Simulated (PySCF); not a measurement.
A geometry optimisation, step by step.

Species: MoCpCl2(py), C10H10Cl2MoN (quartet state).
Bonds: Mo1–C2, Mo1–C3, Mo1–C4, Mo1–C5, Mo1–C6, Mo1–Cl12, Mo1–Cl13, Mo1–N14, C2–C3, C2–C6, C3–C4, C4–C5, C5–C6, N14–C15, N14–C19, C15–C16, C16–C17, C17–C18, C18–C19. Hydrogens: H7 on C2; H8 on C3; H9 on C4; H10 on C5; H11 on C6; H20 on C15; H21 on C16; H22 on C17; H23 on C18; H24 on C19.

Method: PBE0-D3(BJ)/def2-SVP geometry optimisation, gas phase, def2 core potentials past Kr (PySCF); unrestricted, density fitting, grid level 1; the optimiser is geomeTRIC in internal coordinates, started from a GFN2-xTB structure with every atom displaced at random (about 0.03 Å). 4 of its 18 geometries are shown. The frame can shift and turn from step to step; on so coarse a grid that alone can change the energy by a few meV, and forces under 0.02 eV/Å are noise.

Step 0: E = -38887.5208 eV, largest atomic force 7.900 eV/Å
```
atom  x, y, z in Å  |  force x, y, z in eV/Å
Mo1     0.734    1.070    0.212   -0.938   2.655  -1.191
C2     -0.159    0.218    2.158    0.576   2.247   0.587
C3     -0.530    1.601    2.152    7.748  -1.496  -0.367
C4      0.850    2.349    2.186   -5.723   0.396   0.329
C5      1.810    1.395    2.167    3.016   0.479   1.655
C6      1.263    0.118    2.187   -0.437  -2.191   0.389
H7     -0.816   -0.587    2.311   -1.050  -1.300  -0.200
H8     -1.409    2.043    2.309   -4.029   1.843   0.201
H9      0.831    3.426    2.415    0.614  -0.351  -0.650
H10     2.855    1.649    2.382   -0.010  -0.308  -0.557
H11     1.798   -0.818    2.406   -0.015   0.291  -0.435
Cl12    2.561    1.143   -1.260    0.361  -0.250   0.104
Cl13   -0.386    2.766   -1.319    0.326  -0.687   0.920
N14    -0.206   -0.303   -0.982    1.971  -3.386  -1.110
C15    -1.484   -0.322   -1.299   -1.089   5.661   2.960
C16    -2.105   -1.240   -1.993   -2.997  -4.299  -3.338
C17    -1.365   -2.341   -2.472   -2.051  -1.134  -0.666
C18    -0.043   -2.390   -2.143    1.714  -1.987  -1.322
C19     0.539   -1.400   -1.431   -0.988   2.824   1.265
H20    -2.093    0.600   -0.937    1.174  -1.420  -0.573
H21    -3.207   -1.196   -2.252    1.296   0.235   0.492
H22    -1.813   -3.225   -3.062    0.444   1.621   0.828
H23     0.628   -3.192   -2.552   -0.660   0.517   0.495
H24     1.588   -1.364   -1.221    0.747   0.041   0.185
```

Step 6: E = -38889.4373 eV, largest atomic force 0.473 eV/Å
```
atom  x, y, z in Å  |  force x, y, z in eV/Å
Mo1     0.704    1.165    0.251   -0.160   0.185  -0.073
C2     -0.098    0.285    2.243   -0.002  -0.060   0.003
C3     -0.406    1.669    2.231   -0.070  -0.044   0.065
C4      0.824    2.386    2.224    0.212   0.033   0.053
C5      1.884    1.441    2.246   -0.016   0.004  -0.041
C6      1.321    0.136    2.256    0.014  -0.035   0.053
H7     -0.822   -0.530    2.239   -0.013  -0.003   0.010
H8     -1.401    2.112    2.218    0.008  -0.016  -0.039
H9      0.940    3.468    2.195   -0.037   0.011  -0.019
H10     2.948    1.673    2.226    0.000   0.019  -0.025
H11     1.876   -0.801    2.295   -0.013  -0.007  -0.030
Cl12    2.598    1.097   -1.186    0.052  -0.052   0.050
Cl13   -0.493    2.811   -0.976   -0.044  -0.009  -0.030
N14    -0.237   -0.371   -1.017   -0.053  -0.257  -0.161
C15    -1.550   -0.345   -1.288   -0.162   0.126   0.018
C16    -2.185   -1.352   -2.007    0.227   0.051   0.077
C17    -1.420   -2.423   -2.468   -0.107  -0.199  -0.124
C18    -0.051   -2.453   -2.210   -0.290   0.345   0.143
C19     0.490   -1.397   -1.485    0.432  -0.135   0.035
H20    -2.087    0.539   -0.936   -0.013   0.009   0.008
H21    -3.257   -1.282   -2.203    0.046  -0.023  -0.005
H22    -1.890   -3.229   -3.037   -0.014   0.005   0.003
H23     0.589   -3.263   -2.566   -0.018   0.054   0.020
H24     1.563   -1.336   -1.284    0.020  -0.001   0.008
```

Step 11: E = -38889.4610 eV, largest atomic force 0.098 eV/Å
```
atom  x, y, z in Å  |  force x, y, z in eV/Å
Mo1     0.687    1.178    0.217   -0.031   0.015   0.065
C2     -0.035    0.320    2.259   -0.017  -0.034  -0.011
C3     -0.330    1.708    2.249    0.005   0.014  -0.060
C4      0.909    2.414    2.176   -0.024   0.016  -0.046
C5      1.956    1.458    2.149    0.022   0.016  -0.014
C6      1.381    0.158    2.206    0.003   0.000  -0.045
H7     -0.768   -0.486    2.295    0.000  -0.002   0.008
H8     -1.322    2.156    2.250    0.003   0.013   0.041
H9      1.022    3.495    2.113    0.015   0.003   0.025
H10     3.018    1.680    2.052    0.002  -0.003   0.017
H11     1.925   -0.785    2.200    0.001   0.004   0.015
Cl12    2.615    0.990   -1.170    0.002   0.000   0.010
Cl13   -0.560    2.774   -1.036    0.026  -0.022  -0.006
N14    -0.262   -0.389   -1.001   -0.042  -0.043  -0.020
C15    -1.581   -0.344   -1.249   -0.015   0.070   0.023
C16    -2.238   -1.351   -1.942   -0.013  -0.014  -0.007
C17    -1.504   -2.440   -2.405   -0.003  -0.020  -0.017
C18    -0.133   -2.474   -2.163   -0.023   0.011   0.004
C19     0.450   -1.429   -1.460    0.097  -0.016   0.006
H20    -2.097    0.554   -0.902   -0.010   0.002   0.003
H21    -3.311   -1.269   -2.123    0.002   0.007   0.004
H22    -1.992   -3.245   -2.959   -0.003   0.000   0.003
H23     0.490   -3.294   -2.523   -0.001  -0.002   0.005
H24     1.526   -1.379   -1.275    0.007  -0.017  -0.003
```

Step 17: E = -38889.4626 eV, largest atomic force 0.020 eV/Å
```
atom  x, y, z in Å  |  force x, y, z in eV/Å
Mo1     0.692    1.160    0.202   -0.006  -0.017  -0.008
C2     -0.034    0.399    2.273   -0.003  -0.002   0.001
C3     -0.311    1.790    2.206    0.000   0.005   0.015
C4      0.937    2.476    2.102    0.018   0.001   0.003
C5      1.971    1.505    2.113    0.002   0.003  -0.003
C6      1.379    0.216    2.222   -0.003   0.003   0.002
H7     -0.777   -0.395    2.347   -0.001   0.001   0.003
H8     -1.295    2.254    2.216   -0.001   0.006  -0.012
H9      1.072    3.552    2.008   -0.015   0.002  -0.006
H10     3.036    1.709    2.008   -0.001  -0.002   0.001
H11     1.913   -0.732    2.257   -0.004  -0.001  -0.001
Cl12    2.633    0.883   -1.146    0.003   0.004   0.005
Cl13   -0.518    2.709   -1.142   -0.001  -0.001   0.006
N14    -0.271   -0.440   -0.972   -0.002  -0.003  -0.009
C15    -1.586   -0.373   -1.234   -0.007   0.015   0.003
C16    -2.252   -1.372   -1.931   -0.001  -0.003  -0.003
C17    -1.530   -2.475   -2.382    0.001  -0.005  -0.003
C18    -0.164   -2.533   -2.120   -0.004   0.001   0.000
C19     0.430   -1.494   -1.415    0.019  -0.004   0.004
H20    -2.093    0.535   -0.899    0.000   0.001  -0.001
H21    -3.321   -1.272   -2.126    0.002   0.001   0.000
H22    -2.025   -3.274   -2.939    0.001  -0.001   0.000
H23     0.449   -3.366   -2.468    0.001  -0.001   0.002
H24     1.505   -1.464   -1.218    0.002  -0.003   0.001
```

Task: Summarise the path.

Result: The energy falls by 187.36 kJ/mol from step 0 to step 17; nine tenths of that is first reached at step 4. It rises by more than 0.2 meV at step 2. The largest force goes from 7.900 to 0.020 eV/Å. Among the bonds Mo1–Cl13 changes most, from 2.544 to 2.380 Å; the atoms move by 0.145 Å rms after alignment.

What follows is the cost of the whole optimisation. The run took 95 min on Intel Xeon at 2.50 GHz, one thread, no GPU, shared host with 64 logical CPUs at a one-minute load of 56, and the process peaked at 2.1 GiB of memory.
